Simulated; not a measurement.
Reactions of `[CH3][Al]([OH])[CH2]Cl`.

Calculated with an electronic-structure code (gas phase, PBE0-D4/def2-TZVP geometries, no zero-point term in ΔE). CCSD(T)/CBS adds triple-zeta CCSD(T) − MP2 to the extrapolated MP2 energy (def2 sets, frozen cores). This one scheme is used for every species. DFT in def2-TZVPP. def2 core potentials past Kr. For Te outer-core shells are correlated without core-valence functions, which leaves a few kJ/mol of doubt a bond. One conformer a species, not always the lowest. Close contacts that the SMILES don't draw, and that count in the energies: Cl···Al 2.60 Å in `[CH3][Al]([OH])[CH2]Cl`; Cl···Al 2.50 Å in `[CH3][Al]([AlH2])[CH2]Cl`.

```csv
reaction,PBE-D4 (eV),CCSD/CBS(def2) (eV),B2PLYP (eV)
`[CH3][Al]([OH])[CH2]Cl` + `O[SiH3]` → `[CH3][Al]([OH])[O][SiH3]` + `CCl`,-1.57,-1.77,-1.79
`[CH3][Al]([OH])[CH2]Cl` + NH₃ → `[CH3][Al]([NH2])[OH]` + `CCl`,-0.83,-0.97,-0.98
`[CH3][Al]([OH])[CH2]Cl` + `BO[CH2][AlH2]` → `[CH3][Al]([AlH2])[CH2]Cl` + `BOCO`,1.53,1.74,1.79
`[CH3][Al]([OH])[CH2]Cl` + `BN=C` → `C=NBCCl` + `[CH3][AlH][OH]`,0.02,-0.03,-0.01
`[CH3][Al]([OH])[CH2]Cl` + H₂Te → `ClC[TeH]` + `[CH3][AlH][OH]`,0.53,0.49,0.51
`[CH3][Al]([OH])[CH2]Cl` + H₂ → `[CH3][AlH][OH]` + `CCl`,-0.13,-0.24,-0.25
`[CH3][Al]([OH])[CH2]Cl` + CH₄ → `C[CH2][Al]([CH3])[OH]` + HCl,0.04,-0.03,0.02
```

Task: Give the CCSD(T)/CBS values in the same order. (Best estimate.)

Result: Computed: -1.72, -0.93, 1.73, -0.01, 0.49, -0.17, 0.00 eV.

Largest T1 diagnostic: 0.016, for `BN=C`.

Wall-clock times of runs on species here (2 to 14 atoms): PBE-D4/def2-TZVPP single point (18 runs), 0.1 to 5.5 s each; PBE0-D4/def2-TZVP vibrational analysis (15 runs), 0.15 s to 2.4 min each. They ran on 2 to 4 threads of various AMD EPYC, Arm Neoverse and Intel Xeon processors (where recorded). Some hosts were shared with other jobs. The program was a development build.
